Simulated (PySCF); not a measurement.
## Spin states and ions at one geometry of [Ra(H2CO)2]2+

PySCF 2.14.0, RKS TPSS, Ra CRENBL with ECP78, O def2-SVP, C def2-SVP, H def2-SVP; non-relativistic Hamiltonian with scalar-relativistic core potentials where named; density fitting; no spin-orbit coupling; singlets restricted, open shells unrestricted. The geometry is relaxed for charge +2, singlet, vacuum:

```xyz
9

Ra    0.0000    0.0000    0.0000
O     0.0000    0.0000    2.6796
C     0.0000    0.0000    3.9131
H     0.9528    0.0000    4.4845
H    -0.9528    0.0000    4.4845
O     0.0000    0.0000   -2.6796
C     0.0000    0.0000   -3.9131
H     0.9528    0.0000   -4.4845
H    -0.9528    0.0000   -4.4845
```

Energies count from the relaxed state; an electron taken off or put on is at rest in vacuum. Charges and spins are Mulliken's.

| state | energy (eV) | spin squared | charge on Ra1 (e) | spin on Ra1 (e) | dipole about the centre of mass (D) |
| --- | --- | --- | --- | --- | --- |
| charge +2, singlet, vacuum | 0.00 | 0.00 | 1.67 | 0.00 | 0.00 |
| charge +3, doublet, vacuum | 17.39 | 0.75 | 1.79 | -0.01 | 0.00 |

Q: What does the state charge +2, triplet, vacuum give?

A: energy (eV) 3.73, spin squared 2.01, charge on Ra1 (e) 1.63, spin on Ra1 (e) 0.06, dipole about the centre of mass (D) 0.00.

With an electron taken off (doublet) the charges change, summed by element, by Ra +0.12 e, O +0.33 e, C +0.14 e, H +0.41 e. The vertical ionisation energy is 17.39 eV, against −ε(HOMO) = 14.66 eV of the relaxed state. The level lies 2.7 eV too high, as is usual for semilocal functionals and global hybrids, which keep a self-interaction error.

Open shells may have lower solutions than those found. Hard to converge, so the more doubtful: charge +2, triplet, vacuum; charge +3, doublet, vacuum.

No frequency check is given that shows the relaxed geometry to be a minimum.

Cost: 4 timed runs behind this (inputs of 9 atoms) took 27 to 65 s of wall time each, on 2 threads of Arm Neoverse V2. The hosts were shared with other jobs.
